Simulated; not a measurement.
CrC₃₂N₈ClF₁₆⁻, that is CrCl hexadecafluorophthalocyanine with one electron more. Total charge -1; triplet. Geometry PBE-D4/def2-SVP, that of the neutral quartet; atoms count from 1.

Cartesian coordinates in Å:
```
F -4.421 1.392 6.351
C -3.872 1.525 5.144
C -4.248 2.626 4.340
F -5.140 3.494 4.815
C -3.696 2.810 3.059
F -4.075 3.859 2.335
C -2.766 1.867 2.603
C -2.388 0.762 3.410
C -2.934 0.580 4.687
F -2.606 -0.440 5.474
C -1.415 -0.002 2.640
N -0.841 -1.109 3.085
C 0.054 -1.798 2.395
N 0.542 -1.520 1.129
C 1.459 -2.497 0.780
N 2.146 -2.594 -0.347
C 2.049 -1.724 -1.341
N 1.247 -0.598 -1.402
C 1.450 0.028 -2.620
N 0.872 1.132 -3.068
C -0.018 1.825 -2.375
N -0.506 1.547 -1.110
C -1.423 2.523 -0.760
N -2.115 2.618 0.364
C -2.014 1.751 1.360
N -1.211 0.625 1.422
C -1.525 3.489 -1.847
C -2.284 4.655 -2.006
F -3.123 5.102 -1.076
C -2.144 5.376 -3.206
F -2.847 6.490 -3.404
C -1.261 4.937 -4.221
F -1.162 5.652 -5.340
C -0.497 3.767 -4.059
F 0.323 3.389 -5.035
C -0.639 3.048 -2.865
C 2.442 -0.722 -3.380
C 3.010 -0.524 -4.645
F 2.685 0.499 -5.430
C 3.964 -1.456 -5.094
F 4.530 -1.311 -6.291
C 4.340 -2.557 -4.290
F 5.248 -3.414 -4.756
C 3.772 -2.753 -3.017
F 4.154 -3.800 -2.292
C 2.819 -1.827 -2.573
C 1.580 -3.448 1.877
C 2.361 -4.598 2.048
F 3.203 -5.043 1.120
C 2.238 -5.307 3.257
F 2.957 -6.409 3.464
C 1.355 -4.868 4.272
F 1.272 -5.570 5.401
C 0.574 -3.710 4.101
F -0.242 -3.329 5.079
C 0.694 -3.007 2.895
Cr -0.160 -0.118 -0.087
Cl -1.767 -1.312 -0.969
```

Single mean-field runs in def2-SVP are fitted with def2-universal-jkfit. The charge -1 triplet is spin-contaminated (final ⟨S²⟩ up to 2.96, 2.00 for a pure state).

(1) Estimate the Mulliken populations from the PBE0/def2-SVP orbitals of the program.

(2) Where does the spin sit?

(3) And the Mayer bond orders between heavy atoms (over 0.3, the first 40 of 69)?

Results:

(1) 
```json
{"atom": "F1", "charge (e)": "-0.19", "spin (α − β)": "0.00", "d electrons": "–"}
{"atom": "C2", "charge (e)": "0.13", "spin (α − β)": "-0.06", "d electrons": "–"}
{"atom": "C3", "charge (e)": "0.14", "spin (α − β)": "0.04", "d electrons": "–"}
{"atom": "F4", "charge (e)": "-0.19", "spin (α − β)": "0.00", "d electrons": "–"}
{"atom": "C5", "charge (e)": "0.19", "spin (α − β)": "-0.05", "d electrons": "–"}
{"atom": "F6", "charge (e)": "-0.17", "spin (α − β)": "0.00", "d electrons": "–"}
{"atom": "C7", "charge (e)": "-0.04", "spin (α − β)": "0.05", "d electrons": "–"}
{"atom": "C8", "charge (e)": "-0.06", "spin (α − β)": "-0.07", "d electrons": "–"}
{"atom": "C9", "charge (e)": "0.20", "spin (α − β)": "0.04", "d electrons": "–"}
{"atom": "F10", "charge (e)": "-0.17", "spin (α − β)": "0.00", "d electrons": "–"}
{"atom": "C11", "charge (e)": "0.19", "spin (α − β)": "0.06", "d electrons": "–"}
{"atom": "N12", "charge (e)": "-0.13", "spin (α − β)": "-0.14", "d electrons": "–"}
{"atom": "C13", "charge (e)": "0.19", "spin (α − β)": "0.06", "d electrons": "–"}
{"atom": "N14", "charge (e)": "-0.45", "spin (α − β)": "-0.09", "d electrons": "–"}
{"atom": "C15", "charge (e)": "0.16", "spin (α − β)": "-0.15", "d electrons": "–"}
{"atom": "N16", "charge (e)": "-0.09", "spin (α − β)": "0.06", "d electrons": "–"}
{"atom": "C17", "charge (e)": "0.16", "spin (α − β)": "-0.15", "d electrons": "–"}
{"atom": "N18", "charge (e)": "-0.45", "spin (α − β)": "-0.09", "d electrons": "–"}
{"atom": "C19", "charge (e)": "0.19", "spin (α − β)": "0.06", "d electrons": "–"}
{"atom": "N20", "charge (e)": "-0.13", "spin (α − β)": "-0.14", "d electrons": "–"}
{"atom": "C21", "charge (e)": "0.19", "spin (α − β)": "0.06", "d electrons": "–"}
{"atom": "N22", "charge (e)": "-0.45", "spin (α − β)": "-0.09", "d electrons": "–"}
{"atom": "C23", "charge (e)": "0.16", "spin (α − β)": "-0.15", "d electrons": "–"}
{"atom": "N24", "charge (e)": "-0.09", "spin (α − β)": "0.06", "d electrons": "–"}
{"atom": "C25", "charge (e)": "0.16", "spin (α − β)": "-0.15", "d electrons": "–"}
{"atom": "N26", "charge (e)": "-0.45", "spin (α − β)": "-0.09", "d electrons": "–"}
{"atom": "C27", "charge (e)": "-0.04", "spin (α − β)": "0.05", "d electrons": "–"}
{"atom": "C28", "charge (e)": "0.19", "spin (α − β)": "-0.05", "d electrons": "–"}
{"atom": "F29", "charge (e)": "-0.17", "spin (α − β)": "0.00", "d electrons": "–"}
{"atom": "C30", "charge (e)": "0.14", "spin (α − β)": "0.04", "d electrons": "–"}
{"atom": "F31", "charge (e)": "-0.19", "spin (α − β)": "0.00", "d electrons": "–"}
{"atom": "C32", "charge (e)": "0.13", "spin (α − β)": "-0.06", "d electrons": "–"}
{"atom": "F33", "charge (e)": "-0.19", "spin (α − β)": "0.00", "d electrons": "–"}
{"atom": "C34", "charge (e)": "0.20", "spin (α − β)": "0.04", "d electrons": "–"}
{"atom": "F35", "charge (e)": "-0.17", "spin (α − β)": "0.00", "d electrons": "–"}
{"atom": "C36", "charge (e)": "-0.06", "spin (α − β)": "-0.07", "d electrons": "–"}
{"atom": "C37", "charge (e)": "-0.06", "spin (α − β)": "-0.07", "d electrons": "–"}
{"atom": "C38", "charge (e)": "0.20", "spin (α − β)": "0.04", "d electrons": "–"}
{"atom": "F39", "charge (e)": "-0.17", "spin (α − β)": "0.00", "d electrons": "–"}
{"atom": "C40", "charge (e)": "0.13", "spin (α − β)": "-0.06", "d electrons": "–"}
{"atom": "F41", "charge (e)": "-0.19", "spin (α − β)": "0.00", "d electrons": "–"}
{"atom": "C42", "charge (e)": "0.14", "spin (α − β)": "0.04", "d electrons": "–"}
{"atom": "F43", "charge (e)": "-0.19", "spin (α − β)": "0.00", "d electrons": "–"}
{"atom": "C44", "charge (e)": "0.19", "spin (α − β)": "-0.05", "d electrons": "–"}
{"atom": "F45", "charge (e)": "-0.17", "spin (α − β)": "0.00", "d electrons": "–"}
{"atom": "C46", "charge (e)": "-0.04", "spin (α − β)": "0.05", "d electrons": "–"}
{"atom": "C47", "charge (e)": "-0.04", "spin (α − β)": "0.05", "d electrons": "–"}
{"atom": "C48", "charge (e)": "0.19", "spin (α − β)": "-0.05", "d electrons": "–"}
{"atom": "F49", "charge (e)": "-0.17", "spin (α − β)": "0.00", "d electrons": "–"}
{"atom": "C50", "charge (e)": "0.14", "spin (α − β)": "0.04", "d electrons": "–"}
{"atom": "F51", "charge (e)": "-0.19", "spin (α − β)": "0.00", "d electrons": "–"}
{"atom": "C52", "charge (e)": "0.13", "spin (α − β)": "-0.06", "d electrons": "–"}
{"atom": "F53", "charge (e)": "-0.19", "spin (α − β)": "0.00", "d electrons": "–"}
{"atom": "C54", "charge (e)": "0.20", "spin (α − β)": "0.04", "d electrons": "–"}
{"atom": "F55", "charge (e)": "-0.17", "spin (α − β)": "0.00", "d electrons": "–"}
{"atom": "C56", "charge (e)": "-0.06", "spin (α − β)": "-0.07", "d electrons": "–"}
{"atom": "Cr57", "charge (e)": "0.78", "spin (α − β)": "3.08", "d electrons": "4.40"}
{"atom": "Cl58", "charge (e)": "-0.26", "spin (α − β)": "-0.03", "d electrons": "–"}
```
Mulliken values depend strongly on the basis.

(2) Summed by element: F -0.01, C -0.54, N -0.51, Cr 3.08, Cl -0.03, of 2 unpaired in all. Largest on single atoms: Cr57 3.08, C17 -0.15, C25 -0.15.

(3) N14–Cr57 0.57 (1.98 Å); N18–Cr57 0.57 (1.98 Å); N22–Cr57 0.57 (1.98 Å); N26–Cr57 0.57 (1.98 Å); Cr57–Cl58 1.10 (2.19 Å); F1–C2 1.09 (1.33 Å); C2–C3 1.25 (1.41 Å); C2–C9 1.30 (1.41 Å); C3–F4 1.09 (1.33 Å); C3–C5 1.30 (1.41 Å); C5–F6 1.17 (1.33 Å); C5–C7 1.23 (1.40 Å); C7–C8 1.36 (1.42 Å); C7–C25 1.08 (1.46 Å); C8–C9 1.24 (1.40 Å); C8–C11 1.07 (1.46 Å); C9–F10 1.17 (1.33 Å); C11–N12 1.57 (1.32 Å); C11–N26 1.23 (1.38 Å); N12–C13 1.57 (1.32 Å); C13–N14 1.23 (1.38 Å); C13–C56 1.07 (1.46 Å); N14–C15 1.15 (1.38 Å); C15–N16 1.59 (1.32 Å); C15–C47 1.08 (1.46 Å); N16–C17 1.59 (1.32 Å); C17–N18 1.15 (1.38 Å); C17–C46 1.08 (1.46 Å); N18–C19 1.23 (1.38 Å); C19–N20 1.57 (1.32 Å); C19–C37 1.07 (1.46 Å); N20–C21 1.57 (1.32 Å); C21–N22 1.23 (1.38 Å); C21–C36 1.07 (1.46 Å); N22–C23 1.15 (1.38 Å); C23–N24 1.59 (1.32 Å); C23–C27 1.08 (1.46 Å); N24–C25 1.59 (1.32 Å); C25–N26 1.15 (1.38 Å); C27–C28 1.23 (1.40 Å).
